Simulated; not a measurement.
Values are calculated unless marked as measured or tabulated.
At I, 85 electrons, occupied as [Hg] 6p5.

Level of theory: scalar-relativistic Kohn-Sham, BLYP, spin-polarised, spherical densities, finite nucleus; open shells are filled with parallel spins first (spin-orbit coupling, left out, can overturn this in heavy ions); Fermi nuclear charge, rms radius 5.5391 fm (a radial shooting solver on a logarithmic mesh with Libxc functionals).

Energy parts (hartree):
total: -22861.0576
kinetic: 26099.4574
electron-nucleus: -57266.0269
Hartree: 8717.6300
exchange-correlation: -412.1181

Orbitals (lengths in bohr, moments of r in powers of bohr):
orbital  occ.  eigenvalue (hartree)      <r^2>      <r>       <r^4>
1s up       1             -3522.994  0.0003253  0.01529   2.954e-07
1s down     1             -3522.993  0.0003253  0.01529   2.954e-07
2s up       1             -638.7502   0.004911  0.06431  0.00004197
2s down     1             -638.7500   0.004911  0.06431  0.00004197
2p up       3             -543.5159   0.004236  0.05882  0.00003568
2p down     3             -543.5154   0.004236  0.05882  0.00003568
3s up       1             -155.8397    0.03151   0.1659    0.001496
3s down     1             -155.8393    0.03151   0.1659    0.001496
3p up       3             -128.8074    0.03293   0.1685    0.001698
3p down     3             -128.8069    0.03293   0.1685    0.001698
3d up       5             -102.4282    0.02731   0.1528    0.001304
3d down     5             -102.4277    0.02731   0.1528    0.001304
4s up       1             -36.68595     0.1489   0.3633     0.03186
4s down     1             -36.68527     0.1489   0.3633     0.03186
4p up       3             -27.82904     0.1714   0.3885     0.04311
4p down     3             -27.82833     0.1714   0.3885     0.04311
4d up       5             -17.94870     0.1904   0.4064     0.05658
4d down     5             -17.94791     0.1904   0.4064     0.05657
4f up       7              -7.13881     0.2072   0.4178     0.08092
4f down     7              -7.13793     0.2072   0.4178     0.08091
5s up       1              -6.84178     0.6957   0.7885      0.6891
5s down     1              -6.83990     0.6957   0.7885      0.6890
5p up       3              -4.28516     0.9013   0.8950       1.189
5p down     3              -4.28333     0.9009   0.8948       1.187
5d up       5              -1.44909      1.453    1.124       3.429
5d down     5              -1.44531      1.446    1.122       3.391
6s up       1              -0.71421      4.302    1.953       28.12
6s down     1              -0.69734      4.289    1.950       28.08
6p up       3              -0.24747      7.990    2.634       107.4
6p down     2              -0.22955      8.183    2.661       114.6

The highest occupied level is 6p down at -6.246 eV. Summed over all electrons, <r^2> = 76.92 bohr^2, which gives a Langevin (diamagnetic) susceptibility term of -60.9 x 10^-6 cm^3/mol. The electron density at the nucleus is 3.809e+06 e/bohr^3 (large components only).

The run behind this needed 0.25 s (wall time) on one thread (processor not recorded).
